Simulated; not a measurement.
Reactions of CH7FSiSn (`FC[SiH2][SnH3]`).

Calculated with an electronic-structure code (gas phase, PBE0-D4/def2-TZVP geometries, no zero-point term in ΔE). CCSD(T)/CBS is the MP2 limit (def2-TZVPP, def2-QZVPP) plus CCSD(T) − MP2 in def2-TZVPP, frozen cores. This one scheme is used for every species. Elements past krypton have def2 core potentials. For Ga, Ge, Sn outer-core shells are correlated without core-valence functions, which leaves a few kJ/mol of doubt a bond. Scalar relativity is left out up to krypton. Each species was taken in one conformer, which may not be the lowest.

Question: Order these by ΔE at CCSD(T)/CBS, lowest first. (Estimate.)
A. `FC[SiH2][SnH3]` + `C#CN` → `C#C[NH][SnH3]` + `FC[SiH3]`
B. `FC[SiH2][SnH3]` + `[CH3][GaH][NH2]` → `[CH3][Ga]([NH2])[CH2]F` + `[SiH3][SnH3]`
C. `FC[SiH2][SnH3]` + CH₃NH₂ → `N[CH2][SnH3]` + `FC[SiH3]`
D. `FC[SiH2][SnH3]` + `[NH2][GeH3]` → `N[SiH2][SnH3]` + `F[CH2][GeH3]`
E. `FC[SiH2][SnH3]` + H–F → `F[SiH2][SnH3]` + fluoromethane
F. `FC[SiH2][SnH3]` + ethanol → `OC[CH2][SnH3]` + `FC[SiH3]`
G. `FC[SiH2][SnH3]` + `NC[SiH3]` → `FCNC[SiH3]` + `[SiH3][SnH3]`

Answer: E (-135.8 kJ/mol), D (-32.1 kJ/mol), G (-5.1 kJ/mol), B (+3.5 kJ/mol), A (+21.4 kJ/mol), F (+49.0 kJ/mol), C (+57.2 kJ/mol).

Largest T1 diagnostic: 0.014, for `C#C[NH][SnH3]`.

Wall-clock times of runs on species here (2 to 13 atoms): PBE0-D4/def2-TZVPP single point (19 runs), 0.15 to 4.3 s each; PBE0-D4/def2-TZVP vibrational analysis (16 runs), 1.2 s to 6.8 min each. They ran on 2 to 4 threads of Arm Neoverse V1 or Arm Neoverse V2 (where recorded). Some hosts were shared, and the program was a development build.
